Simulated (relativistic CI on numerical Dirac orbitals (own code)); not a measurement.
# Level scheme of Eu XIV

Calculated at this level of theory: Dirac-Coulomb-Breit CI, orbitals from a KLI potential per configuration, model QED, unscaled Slater integrals (own radial code, finite nucleus).

Configurations in the expansion (outside the closed core [Kr]): 4d10.4f2.5s2, 4d10.4f4, 4d10.4f3.5s, 4d10.4f2.5s.5p, 4d10.4f.5s2.5p, 4d10.4f3.5p, 4d10.4f.5s.5p2, 4d10.4f2.5s.5d, 4d10.4f3.5d, 4d10.4f.5s2.5d, 4d10.5s2.5p.5d, 4d10.4f2.5s.5f, 4d10.4f2.5p.5d, 4d9.4f3.5s2, 4d10.4f3.6s, 4d10.4f2.5s.5g, 4d10.4f3.5f, 4d10.5s2.5p.6s, 4d10.4f.5s2.6s, 4d10.4f2.5p.6s, 4d10.4f.5s.5d2, 4d10.4f.5s.5p.5f, 4d10.4f2.5s.6s, 4d10.4f.5s2.5f, 4d10.4f3.5g, 4d10.4f.5s2.6p, 4d10.5s2.5p2, 4d10.5s.5p3, 4d10.5s.5p2.5d, 4d10.5s.5p2.5f, 4d10.4f2.5p2, 4d10.4f.5p3, 4d10.4f.5p2.5d, 4d10.5s2.5d2, 4d10.5s.5p.5d2, 4d10.5s.5d3, 4d10.5s.5d2.5f, 4d10.4f2.5d2, 4d10.4f.5p.5d2, 4d10.4f.5d3, 4d10.4f.5s.5p.5d, 4d10.4f.5p.5d.5f, 4d10.4f.5s.5p.6s, 4d10.4f.5p2.6s, 4d10.5s.5p2.6s, 4d10.4f.5p.5d.6s, 4d10.5s.5p.5d.6s, 4d10.4f.5p.5f.6s, 4d10.5s2.5f2, 4d10.5s.5p.5f2, 4d10.5s.5d.5f2, 4d10.5s.5f3, 4d10.5s2.5p.5f, 4d10.5s.5p.5d.5f, 4d10.4f2.5p.5f, 4d10.4f.5p2.5f. Double excitations out of closed p, d and f shells are left out; levels of such configurations are missing from the list, as are those of other unlisted configurations, and high levels can miss mixing partners. Some configurations lack a partner that the ground configuration has and come out too high, among them 4d9.4f3.5s2, 4d10.4f.5s2.6p, 4d10.4f.5s2.6s, 4d10.4f.5s2.5f.

The lowest level is 4d10.4f2.5s2 3H_4, with 94 % of that term; Hund's rules for 4d10.4f2.5s2 give 3H with J = 4, in agreement.

| No. | Configuration | Term | J | E (cm⁻¹) | % | Next component (%) |
| --- | --- | --- | --- | --- | --- | --- |
| 1 | 4d10.4f2.5s2 | 3H | 4 | 0.0 | 94 | 4 1G |
| 2 | 4d10.4f2.5s2 | 3H | 5 | 5448.8 | 98 | 1 4d10.4f2.5p2 3H |
| 3 | 4d10.4f2.5s2 | 3F | 2 | 10745.3 | 95 | 3 1D |
| 4 | 4d10.4f2.5s2 | 3H | 6 | 10903.9 | 98 | 1 4d10.4f2.5p2 3H |
| 5 | 4d10.4f2.5s2 | 3F | 3 | 14350.4 | 98 | 1 4d10.4f2.5p2 3F |
| 6 | 4d10.4f2.5s2 | 1G | 4 | 14356.5 | 48 | 47 3F |
| 7 | 4f3(4I°).5s | 5I° | 4 | 16685.6 | 97 | 3 3H° |
| 8 | 4f3(4I°).5s | 5I° | 5 | 18989.5 | 97 | 2 3H° |
| 9 | 4d10.4f2.5s2 | 3F | 4 | 21527.7 | 51 | 46 1G |
| 10 | 4f3(4I°).5s | 5I° | 6 | 21826.7 | 98 | 1 3I° |
| 11 | 4f3(4I°).5s | 5I° | 7 | 25013.0 | 99 | 1 3I° |
| 12 | 4f3(4I°).5s | 5I° | 8 | 28425.4 | 99 | 1 3K° |
| 13 | 4f3(4I°).5s | 3I° | 5 | 33938.0 | 92 | 4 1H° |
| 14 | 4d10.4f2.5s2 | 1D | 2 | 37108.8 | 84 | 11 3P |
| 15 | 4f3(4I°).5s | 3I° | 6 | 38962.0 | 95 | 2 3H° |
| 16 | 4f3(4F°).5s | 5F° | 1 | 39603.6 | 95 | 4 3D° |
| 17 | 4f3(4F°).5s | 5F° | 2 | 40711.5 | 96 | 3 3D° |
| 18 | 4f3(4F°).5s | 5F° | 3 | 42251.5 | 97 | 1 3D° |
| 19 | 4f3(4S°).5s | 5S° | 2 | 43329.9 | 95 | 4 3P° |
| 20 | 4f3(4F°).5s | 5F° | 4 | 43405.8 | 64 | 22 3H° |
| 21 | 4f3(4I°).5s | 3I° | 7 | 43910.1 | 96 | 1 1K° |
| 22 | 4f3(4F°).5s | 5F° | 5 | 43994.7 | 49 | 23 3H° |
| 23 | 4d10.4f2.5s2 | 1I | 6 | 44270.6 | 97 | 1 4d10.4f2.5p2 1I |
| 24 | 4d10.4f2.5s2 | 3P | 0 | 44620.3 | 96 | 1 4d10.4f2.5p2 3P |
| 25 | 4f3(2H°).5s | 3H° | 4 | 44928.9 | 61 | 31 5F° |
| 26 | 4d10.4f2.5s2 | 3P | 1 | 46350.4 | 98 | 1 4d10.4f2.5p2 3P |
| 27 | 4f3(2H°).5s | 3H° | 5 | 47275.8 | 51 | 41 5F° |
| 28 | 4d10.4f2.5s2 | 3P | 2 | 49465.8 | 86 | 11 1D |
| 29 | 4f3(2H°).5s | 3H° | 6 | 50135.4 | 89 | 8 5G° |
| 30 | 4f3(4G°).5s | 5G° | 2 | 50837.8 | 98 | 1 3F° |

Energies count from the lowest computed level; ° marks odd parity. Percentages are summed over parent terms; the parents shown are those of the largest component, closed shells are left out there.

The mean weight of the leading LS term, summed over parents, in these 30 levels is 87 %, and that of the leading jj configuration (from the same eigenvectors) 67 %, so LS coupling describes them better.

At this charge transitions that keep the count of f electrons are usually good to a few per cent. Terms inside the open d or f shell come out 10 to 20 % too wide with unscaled integrals. Levels and lines within the n = 5 or 6 shells can be off by up to 10 % or somewhat more, and those that change n by about 2 %, since core polarisation is missing. Levels that differ in their count of f electrons can be misplaced by several ten thousand cm⁻¹, since the correlation energy of f electrons is missing or only estimated; rates across such gaps can be off by orders of magnitude.

Landé's interval rule says that E(J) − E(J−1) = AJ with one A. For the ground term the intervals give A = 1089.8, 909.2 cm⁻¹ for J = 5, 6; the multiplet is regular.

LS names give the leading component of a level, which can be under half, so a name can repeat, a term be missing and a line seem to break the LS rules.

Cost: the run behind this took 8.9 s (wall time) on one thread of AMD EPYC 9R45 (Zen 5). The host was shared with other jobs.
